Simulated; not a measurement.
Reactions of FH3OSiTe, SMILES `O[SiH](F)[TeH]`.

Gas-phase electronic energies from the program, PBE0-D4/def2-TZVP geometries. CCSD(T)/CBS adds triple-zeta CCSD(T) − MP2 to the extrapolated MP2 energy (def2 sets, frozen cores). This one scheme is used for every species. DFT in def2-TZVPP. Elements past krypton have def2 core potentials. For Ge, Te outer-core shells are correlated without core-valence functions, which leaves a few kJ/mol of doubt a bond. Scalar relativity is left out up to krypton. One conformer a species, not always the lowest.

```json
{"reaction": "`O[SiH](F)[TeH]` → `O[Si]F` + H₂Te", "r2SCAN-D4 (kcal/mol)": "49.9", "ωB97M-V (kcal/mol)": "42.8", "PBE0-D4 (kcal/mol)": "48.6", "CCSD/CBS(def2) (kcal/mol)": "46.5"}
{"reaction": "`O[SiH](F)[TeH]` + `[SH][GeH3]` → `O[SiH](F)[S][GeH3]` + H₂Te", "r2SCAN-D4 (kcal/mol)": "-4.0", "ωB97M-V (kcal/mol)": "-4.6", "PBE0-D4 (kcal/mol)": "-3.5", "CCSD/CBS(def2) (kcal/mol)": "-3.6"}
{"reaction": "`O[SiH](F)[TeH]` + H₂ → `O[SiH2][TeH]` + H–F", "r2SCAN-D4 (kcal/mol)": "32.8", "ωB97M-V (kcal/mol)": "31.7", "PBE0-D4 (kcal/mol)": "29.1", "CCSD/CBS(def2) (kcal/mol)": "30.2"}
{"reaction": "`O[SiH](F)[TeH]` + `CO[SiH2][SiH3]` → `CO[SiH2][SiH](O)F` + `[SiH3][TeH]`", "r2SCAN-D4 (kcal/mol)": "4.3", "ωB97M-V (kcal/mol)": "3.7", "PBE0-D4 (kcal/mol)": "3.7", "CCSD/CBS(def2) (kcal/mol)": "3.0"}
{"reaction": "`O[SiH](F)[TeH]` + `C#CC[SiH2]F` → `O[SiH](F)[SiH2]F` + `C#CC[TeH]`", "r2SCAN-D4 (kcal/mol)": "30.7", "ωB97M-V (kcal/mol)": "31.6", "PBE0-D4 (kcal/mol)": "29.6", "CCSD/CBS(def2) (kcal/mol)": "30.2"}
{"reaction": "`O[SiH](F)[TeH]` + `Cl[Si](Cl)(Cl)[GeH3]` → `O[Si](F)(Cl)[TeH]` + `Cl[SiH](Cl)[GeH3]`", "r2SCAN-D4 (kcal/mol)": "-0.5", "ωB97M-V (kcal/mol)": "-0.2", "PBE0-D4 (kcal/mol)": "-0.4", "CCSD/CBS(def2) (kcal/mol)": "-0.7"}
{"reaction": "`O[SiH](F)[TeH]` + H₂ → `F[SiH2][TeH]` + H₂O", "r2SCAN-D4 (kcal/mol)": "23.1", "ωB97M-V (kcal/mol)": "22.2", "PBE0-D4 (kcal/mol)": "20.4", "CCSD/CBS(def2) (kcal/mol)": "20.6"}
{"reaction": "`O[SiH](F)[TeH]` + `C=NCF` → `C=N[SiH](O)F` + `FC[TeH]`", "r2SCAN-D4 (kcal/mol)": "6.6", "ωB97M-V (kcal/mol)": "5.3", "PBE0-D4 (kcal/mol)": "7.8", "CCSD/CBS(def2) (kcal/mol)": "4.6"}
{"reaction": "`O[SiH](F)[TeH]` + `[SiH3]C1BO1` → `O[SiH]([SiH3])[TeH]` + `FC1BO1`", "r2SCAN-D4 (kcal/mol)": "47.1", "ωB97M-V (kcal/mol)": "49.1", "PBE0-D4 (kcal/mol)": "43.8", "CCSD/CBS(def2) (kcal/mol)": "50.4"}
{"reaction": "`O[SiH](F)[TeH]` + `BC` → `CB[TeH]` + `O[SiH2]F`", "r2SCAN-D4 (kcal/mol)": "-5.1", "ωB97M-V (kcal/mol)": "-4.0", "PBE0-D4 (kcal/mol)": "-4.7", "CCSD/CBS(def2) (kcal/mol)": "-5.2"}
```

Problem. Give the CCSD(T)/CBS values in the same order. (Estimate.)

Solution. Computed: 46.9, -3.7, 30.6, 3.4, 29.9, -0.5, 21.2, 4.7, 49.7, -5.9 kcal/mol.

Largest T1 diagnostic: 0.016, for `[SiH3]C1BO1`.

Wall-clock times of runs on species here (2 to 13 atoms): PBE0-D4/def2-TZVPP single point (28 runs), 0.05 to 7 s each on 2 to 4 threads, plus one NVIDIA H100 GPU for one of the runs; r2SCAN-D4/def2-TZVPP single point (28 runs), 0.2 to 8.5 s each on 2 to 4 threads, plus one NVIDIA H100 GPU for one of the runs; B97M-V/def2-TZVPP single point (27 runs), 0.15 to 15 s each on 2 to 4 threads; PBE0-D4/def2-TZVP relaxation (28 runs), 0.15 s to 6.6 min each on 2 to 4 threads, plus one NVIDIA H100 GPU for one of the runs; CCSD(T)/def2-TZVPP single point (28 runs), 0.1 s to 4.4 min each on 2 to 4 threads, plus one NVIDIA H100 GPU for one of the runs; PBE0-D4/def2-TZVP vibrational analysis (27 runs), 0.15 s to 5.1 min each on 2 to 4 threads. They ran on various AMD EPYC, Arm Neoverse and Intel Xeon processors (where recorded). Some hosts and some GPUs were shared, so the times are rough. The program was a development build.
